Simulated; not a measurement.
Someone proposes this structure and relaxes it. ZrCl2(OH) (intended: SMILES [OH][Zr]([Cl])[Cl]), torsions set: Cl2-Zr1-O4-H5 = 180 deg.

```xyz
5

Zr    -0.3068     0.1091    -0.1911
Cl    -2.1551    -1.1765    -0.3409
Cl    -0.6582     1.9459    -1.4629
O      1.1204    -0.4710     0.8079
H      1.9999    -0.4075     1.1871
```
Charge 0, spin multiplicity 2.

Method: PBE/def2-TZVP with def2 ECPs, unrestricted.

After 12 energy evaluations the energy has fallen by 8.60 kcal/mol and the intended bonds are there. The end point (C2v): minimum. The Zr–O–H unit has become linear, so the set torsion is no longer defined.

Final geometry:
Bond lengths (Å): Zr1–Cl2 2.357, Zr1–Cl3 2.357, Zr1–O4 1.903, O4–H5 0.965; angles (°): Cl2–Zr1–Cl3 122.3, Cl2–Zr1–O4 118.8, Cl3–Zr1–O4 118.9, Zr1–O4–H5 179.6.

At the end point <S²> = 0.75. Spin–orbit coupling is left out, which matters for heavy atoms. The multiplicity was held at 2; other spin states were not compared, and one may lie lower. Bonds are judged by distance (1.2 times the sum of covalent radii, 1.32 for bridging hydrogen, 1.5 where pieces are held stiffly; atoms across a flat four-ring of two O, N, S or halogen bridges, and doubly bridged s-block atoms, are not joined).
